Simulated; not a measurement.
The numbers below are computed, except where a source is named.
Kinetic energies: the exact non-interacting value of the Kohn-Sham orbitals and orbital-free approximations, in hartree. Species: Br25+ [Ne]; Ta69+ [He] 2s2; H 1s1; Ba+ [Xe] 6s1. Code: a radial shooting solver on a logarithmic mesh with Libxc functionals. Model: non-relativistic Kohn-Sham, exchange-only LDA, spin-polarised, spherical densities, point nucleus. Every spin shell is full or empty, so the densities are truly spherical. Functionals are evaluated on that one density, not self-consistently.

exact: Br25+ 2154.08; Ta69+ 6540.06; H 0.457079; Ba+ 7874.58
Thomas-Fermi: Br25+ 2019.6; Ta69+ 5799.7; H 0.41512; Ba+ 7468.6
von Weizsacker: Br25+ 1228.3; Ta69+ 5630.9; H 0.45708; Ba+ 3151.5
TF + vW: Br25+ 3247.9; Ta69+ 11431; H 0.87220; Ba+ 10620
TF + vW/9: Br25+ 2156.1; Ta69+ 6425.4; H 0.46591; Ba+ 7818.7
TF + vW/5: Br25+ 2265.3; Ta69+ 6925.9; H 0.50654; Ba+ 8098.9
LC94: Br25+ 2169.9; Ta69+ 6429.8; H 0.46394; Ba+ 7876.9
APBEK: Br25+ 2171.5; Ta69+ 6432.0; H 0.46339; Ba+ 7880.5
revAPBEK: Br25+ 2178.5; Ta69+ 6479.9; H 0.46745; Ba+ 7893.7
Perdew 92: Br25+ 2156.4; Ta69+ 6426.6; H 0.46601; Ba+ 7819.4
Thakkar: Br25+ 2162.8; Ta69+ 6439.5; H 0.46503; Ba+ 7823.5
Pearson: Br25+ 2135.6; Ta69+ 6172.5; H 0.44320; Ba+ 7802.0
LKT: Br25+ 2785.5; Ta69+ 9647.9; H 0.73794; Ba+ 9316.8
PG1: Br25+ 2670.5; Ta69+ 9189.0; H 0.70386; Ba+ 9004.6
DePristo-Kress: Br25+ 2170.7; Ta69+ 6357.8; H 0.46579; Ba+ 7863.0
Ernzerhof: Br25+ 2173.4; Ta69+ 6549.8; H 0.48257; Ba+ 7839.1

Cost: 4 timed runs behind this needed 0.03 to 0.16 s of wall time each, on one thread (processor not recorded).
